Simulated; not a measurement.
Cost and result up the ladder for cis-MoCpCl(PEt3)(CO)2 (C13H20ClMoO2P) (38 atoms). Total charge 0; singlet. Geometry: PBE-D4/def2-SVP.

```xyz
38

C    -0.5166    2.7415   -0.3795
C    -1.6945    2.8952    0.4055
C    -2.8292    2.5564   -0.3952
C    -2.3525    2.2070   -1.7084
C    -0.9159    2.3085   -1.6934
C     0.5165   -2.0978    1.1349
C    -0.3616   -3.1476    0.4557
C     1.6381   -0.8974   -1.3022
C     3.0236   -1.5093   -1.0862
C     1.8470    0.5054    1.1892
C     1.3702    1.1540    2.4865
C    -1.4069   -0.6438   -1.8146
C    -3.1847   -0.5260   -0.2494
Cl   -1.7650    0.1050    2.1337
Mo   -1.5716    0.5895   -0.3222
O    -1.3561   -1.3715   -2.7393
O    -4.1673   -1.1583   -0.2418
P     0.6169   -0.4973    0.2066
H     0.5081    2.9456   -0.0479
H    -1.7260    3.1542    1.4704
H    -3.8759    2.5884   -0.0703
H    -2.9742    1.9579   -2.5766
H    -0.2509    2.1542   -2.5518
H     1.5557   -2.4600    1.2910
H     0.0966   -1.8246    2.1240
H     0.0093   -3.4224   -0.5534
H    -0.3942   -4.0744    1.0635
H    -1.3989   -2.7742    0.3458
H     1.7052    0.0575   -1.8679
H     1.0108   -1.5633   -1.9283
H     3.7096   -0.8288   -0.5429
H     2.9731   -2.4617   -0.5195
H     3.4969   -1.7382   -2.0629
H     2.7081   -0.1688    1.3866
H     2.2181    1.2755    0.4776
H     1.0438    0.4015    3.2292
H     2.1922    1.7495    2.9352
H     0.5020    1.8186    2.3181
```

The program on 2 threads of AMD EPYC 7R13 on a shared host and a share (18 GiB) of an NVIDIA H100 80GB HBM3. Times are rough, and most runs start from the orbitals of an earlier one. PBE0-D4/def2-TZVP serves as the yardstick here, not as an exact answer. Differences are given only for rows in sets of like size (and for xTB, whose basis is part of the method), since another set adds its own error. Binding counts from free atoms at the same level (C triplet, Cl doublet, Mo septet, O triplet, P quartet, H doublet; other spins of the atoms weren't run), without zero-point energy or a counterpoise term.

In the def2 sets Mo takes a core potential, while STO-3G treats all electrons; there is no spin–orbit coupling. B3LYP takes the VWN-RPA correlation. Correlated methods freeze 25 core orbitals; core or outer-core shells of Mo are correlated, in sets that lack core-valence functions. The rows differ in basis, and correlated rows in double-zeta sets carry the largest basis error. Single mean-field runs in def2-TZVP are fitted with def2-universal-jkfit. No other spin state of charge 0 was run.

Correlated methods converge slowly with the basis, most of all in double-zeta sets.

```
                         level  functions  wall time  binding energy per atom (eV)  difference from PBE0-D4/def2-TZVP (eV)                         remarks
                     HF/STO-3G        140      2.1 s                          3.86                                       –                               –
               PBE-D4/def2-SVP        377      3.6 s                          4.67                                       –                               –
            B3LYP-D4/def2-TZVP        699      3.7 s                          4.46                                   -0.04                               –
                  MP2/def2-SVP        377      3.8 s                          4.40                                       –  test for broken spin undecided
              PBE0-D4/def2-SVP        377      4.5 s                          4.55                                       –                               –
           r2SCAN-D4/def2-TZVP        699      4.9 s                          4.48                                   -0.02                               –
PBE-D4/def2-TZVP (with forces)        699        7 s                          4.62                                    0.11                               –
             PBE0-D4/def2-TZVP        699      7.5 s                          4.50                                    0.00                               –
```
